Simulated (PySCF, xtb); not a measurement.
C₂H₄BFO₂, SMILES O[C@@H]1COB1F. Other conformers were not sampled.

Harmonic wavenumbers (cm⁻¹) from GFN2-xTB run with xtb at its own minimum, in rising order: 154, 174, 310, 329, 433, 583, 598, 767, 903, 986, 1021, 1102, 1107, 1129, 1154, 1207, 1252, 1337, 1393, 1456, 2962, 2984, 2992, 3552.

**Question.** What does PBE0-D3(BJ)/def2-SVP run with PySCF give at its own minimum? (An estimate is asked for; the answer gives what the named calculation found.)

**Answer.** 149, 174, 227, 345, 459, 620, 652, 795, 910, 990, 1041, 1126, 1172, 1184, 1210, 1289, 1347, 1434, 1477, 1555, 3080, 3089, 3159, 3899. Paired by order, the mean absolute difference is 70 cm⁻¹ and the zero-point energies are 42.7 and 44.9 kcal/mol.
